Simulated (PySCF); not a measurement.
## Bonding in `CC(=O)C1(F)OCOCO1`

Species: C5H7FO4.
SMILES with atom numbers: `[CH3:1][C:2](=[O:3])[C:4]1([F:5])[O:6][CH2:7][O:8][CH2:9][O:10]1` (hydrogens: H11, H12, H13 on C1; H14, H15 on C7; H16, H17 on C9)

Cartesian coordinates in Å at the PBE0-D3(BJ)/def2-SVP level; atoms count from 1:
```
atom  x, y, z in Å
C1     2.1585    0.4939   -0.9591
C2     1.6507    0.7953    0.4157
O3     2.2681    1.3560    1.2770
C4     0.2088    0.3178    0.6995
F5    -0.1550    0.6759    1.9593
O6     0.1824   -1.0572    0.5965
C7    -1.1266   -1.5786    0.6239
O8    -1.9154   -0.9825   -0.3515
C9    -1.9418    0.3937   -0.1639
O10   -0.6387    0.9268   -0.2024
H11    1.4894    0.9477   -1.7051
H12    3.1801    0.8757   -1.0696
H13    2.1312   -0.5933   -1.1259
H14   -1.5615   -1.4239    1.6315
H15   -1.0480   -2.6487    0.3995
H16   -2.4146    0.6497    0.8052
H17   -2.4970    0.8460   -0.9938
```

Bond orders from the PBE0/pcSseg-1 density (PySCF). One conformer (not necessarily the lowest) at the PBE0-D3(BJ)/def2-SVP geometry, without solvent, vibrations or thermal averaging.

(1) How far do the computed orders between heavy atoms stray from the drawn ones?

(2) Set the Mayer orders of the bonds between heavy atoms beside their lengths.

Answers

(1) The largest departure is 0.145, at C2–C4 (drawn single, 0.855). Drawn single, order below 0.88: C2–C4 (0.855).

(2) 
| bond | drawn as | length (Å) | Mayer order |
| --- | --- | --- | --- |
| C1–C2 | single | 1.496 | 0.998 |
| C2–O3 | double | 1.199 | 2.109 |
| C2–C4 | single | 1.545 | 0.855 |
| C4–F5 | single | 1.359 | 0.935 |
| C4–O6 | single | 1.379 | 0.990 |
| O6–C7 | single | 1.409 | 0.915 |
| C7–O8 | single | 1.389 | 0.971 |
| O8–C9 | single | 1.389 | 0.970 |
| C9–O10 | single | 1.409 | 0.916 |
| O10–C4 | single | 1.379 | 0.988 |

Bonds between the same two heavy elements. C–C: lowest C2–C4 (0.855, 1.545 Å), highest C1–C2 (0.998, 1.496 Å). C–O: lowest O6–C7 and C9–O10 (0.915, 1.409 Å), highest C2–O3 (2.109, 1.199 Å). Bonds named together lie within 0.004.

**Question.** And the bonds to hydrogen?

**Answer.** C–H: 0.93 to 0.96 (7 bonds).

**Question.** Sum the orders of all bonds at each heavy atom with more than one neighbour and set the sums beside the valence in the SMILES.

**Answer.** C1 3.815 (drawn 4), C2 3.962 (drawn 4), C4 3.768 (drawn 4), O6 1.905 (drawn 2), C7 3.778 (drawn 4), O8 1.941 (drawn 2), C9 3.778 (drawn 4), O10 1.904 (drawn 2). Orders between atoms that aren't bonded are not in these sums.

The Mayer order sums products of elements of PS (density times overlap matrix) between the two atoms' basis functions, so it depends on the basis set.

The PBE0/pcSseg-1 NMR shielding run behind this (17 atoms in its input) needed 99 s of wall time on one thread of AMD EPYC, with a peak memory of 0.95 GiB. The host was shared with other jobs, which can slow a run.
